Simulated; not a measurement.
Species: Er. Configuration: [Kr] 4d10 4f12 5p6 6s2 5d2 (not the ground configuration).

Method: scalar-relativistic Kohn-Sham, exchange-only B88, spin-polarised, spherical densities, finite nucleus; open shells are filled with parallel spins first (spin-orbit coupling, left out, can overturn this in heavy ions); Fermi nuclear charge, rms radius 5.2516 fm; computed with a radial shooting solver on a logarithmic mesh with Libxc functionals.

Energy parts (hartree):
part                   energy
total             -13078.4559
kinetic            14179.7441
electron-nucleus  -32083.9533
Hartree             5100.2518
exchange            -274.4985

Orbitals (lengths in bohr, moments of r in powers of bohr; r(max) is where P^2 peaks; r(90%) holds 90 % of the orbital's charge):
orbital  occ.  eigenvalue (hartree)      <r^2>   r(max)  r(90%)      <r^4>
1s up       1             -2108.552  0.0005679  0.01286  0.0369  8.643e-07
1s down     1             -2108.553  0.0005679  0.01286  0.0369  8.643e-07
2s up       1             -354.4550   0.008834  0.07324   0.134  0.0001343
2s down     1             -354.4522   0.008834  0.07324   0.134  0.0001343
2p up       3             -313.5909   0.007185  0.05955   0.125  0.0001021
2p down     3             -313.5888   0.007185  0.05955   0.125  0.0001021
3s up       1             -79.59742    0.05805   0.2072   0.330   0.005078
3s down     1             -79.56485    0.05802   0.2072   0.330   0.005073
3p up       3             -67.16335    0.05843   0.2039   0.336   0.005364
3p down     3             -67.13073    0.05840   0.2038   0.336   0.005357
3d up       5             -51.58207    0.04874   0.1663   0.317   0.004209
3d down     5             -51.55632    0.04870   0.1663   0.317   0.004202
4s up       1             -15.92061     0.2919   0.4740   0.730     0.1240
4s down     1             -15.84889     0.2919   0.4740   0.731     0.1240
4p up       3             -11.83320     0.3311   0.4955   0.785     0.1642
4p down     3             -11.76251     0.3312   0.4955   0.785     0.1643
4d up       5              -6.35418     0.3960   0.5120   0.878     0.2562
4d down     5              -6.28402     0.3963   0.5120   0.879     0.2565
4f up       7              -0.37960     0.8243   0.5093    1.36      2.027
4f down     5              -0.30945     0.8294   0.5097    1.36      2.089
5s up       0              -2.13827      1.710    1.104    1.78      4.346
5s down     0              -2.07432      1.708    1.104    1.77      4.330
5p up       3              -1.16735      2.388    1.256    2.13      8.919
5p down     3              -1.10203      2.383    1.256    2.12      8.906
5d up       2              -0.11114      7.762    1.805    4.08      131.3
5d down     0              -0.05339      10.24    1.816    4.78      283.7
6s up       1              -0.16656      14.80    3.038    5.34      353.4
6s down     1              -0.12657      17.48    3.189    5.87      515.6
6p up       0              -0.04010      35.33    4.218    8.52       2360

The highest occupied level is 5d up at -3.024 eV. The configuration is held as typed, so some empty levels lie below it. The spin density at the nucleus is 2.865 e/bohr^3 (1s 0.027, 2s -0.734, 3s -6.428, 4s 1.673, 6s 8.327). The electron density at the nucleus is 9.193e+05 e/bohr^3 (large components only).

Run time: the calculation behind this needed 0.36 s of wall time on one thread (processor not recorded).
